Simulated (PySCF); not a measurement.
This PySCF input asks for the NMR shieldings of `InChI=1S/C3H6GeN2O/c1-3(7)6-4-2-5/h4H2,1H3,(H,6,7)`; the geometry comes from GFN2-xTB.

```python
import basis_set_exchange as bse
import numpy as np
from pyscf import gto, dft
from pyscf.prop import nmr

atoms = """
C     2.221426    0.230423   -0.132467
C     0.748972    0.053399   -0.367152
O     0.154006    0.466994   -1.348157
N     0.024173   -0.603252    0.562747
Ge   -1.752489   -0.653485    0.044621
C    -2.424050    1.140335    0.045837
N    -2.842400    2.203909    0.085735
H     2.693463   -0.734412    0.041677
H     2.376701    0.856041    0.744785
H     2.672836    0.707705   -0.997359
H     0.464893   -0.964460    1.394504
H    -2.419306   -1.381014    1.184170
H    -1.922613   -1.321696   -1.276669
"""
names = dict.fromkeys(["C", "O", "N", "Ge", "H"], "pcSseg-1")
basis = {el: gto.basis.parse(bse.get_basis(n, elements=[el], fmt="nwchem")) for el, n in names.items()}
mol = gto.M(atom=atoms, basis=basis, charge=0, verbose=0)
mf = dft.RKS(mol, xc="PBE0")
mf.grids.level = 2
mf.grids.alignment = dft.numint.BLKSIZE   # the property module wants whole blocks of grid points
mf.conv_tol = 1e-9
mf.kernel()

calc = nmr.RKS(mf)   # GIAO
C = mf.mo_coeff
Co = C[:, mf.mo_occ > 0]
resp = mf.gen_response(singlet=True, hermi=2)
def vind(x):   # induced exchange potential for any number of trial vectors
    d = np.einsum("pi,xij,qj->xpq", C, 2 * x.reshape(-1, C.shape[1], Co.shape[1]), Co, optimize=True)
    return np.einsum("xpq,pi,qj->xij", resp(d - d.transpose(0, 2, 1)), C, Co, optimize=True).ravel()
mo1, _ = nmr.rhf.solve_mo1(calc, with_cphf=vind)
sigma = calc.kernel(mo1)
for i, s in enumerate(sigma):   # ppm
    w = np.linalg.eigvalsh((s + s.T) / 2)
    print("%2d %-2s iso %8.1f  s11 %8.1f  s22 %8.1f  s33 %8.1f" % (i, mol.atom_pure_symbol(i), w.mean(), *w))
```

**Question.** What does it print?

**Answer.** 
```
 0 C  iso    164.6  s11    144.3  s22    154.6  s33    195.0
 1 C  iso      6.5  s11    -73.0  s22     -8.7  s33    101.3
 2 O  iso   -119.7  s11   -388.6  s22   -217.8  s33    247.3
 3 N  iso    142.6  s11     47.1  s22    134.9  s33    245.7
 4 Ge iso   1522.4  s11   1427.9  s22   1543.7  s33   1595.7
 5 C  iso     65.7  s11    -49.5  s22    -44.2  s33    290.8
 6 N  iso    -88.7  s11   -291.1  s22   -281.9  s33    306.8
 7 H  iso     29.6  s11     25.7  s22     28.7  s33     34.4
 8 H  iso     29.4  s11     25.8  s22     28.4  s33     34.2
 9 H  iso     29.5  s11     25.3  s22     27.9  s33     35.4
10 H  iso     27.0  s11     21.0  s22     27.2  s33     32.8
11 H  iso     27.2  s11     20.8  s22     22.1  s33     38.7
12 H  iso     26.5  s11     20.4  s22     21.1  s33     38.2
```

These numbers come from an equivalent density-fitted implementation of the same equations, which agrees with the script to about 0.01 ppm for H and up to a few tenths of a ppm for heavy atoms, so last digits may differ.

Relativistic effects, spin–orbit coupling among them, are left out; they matter for Ge and for the light atoms bonded to it.

Size and cost of the density-fitted run: 173 basis functions, 69 s wall time on 1 thread of an Intel Xeon, shared host; peak memory 0.74 GiB.
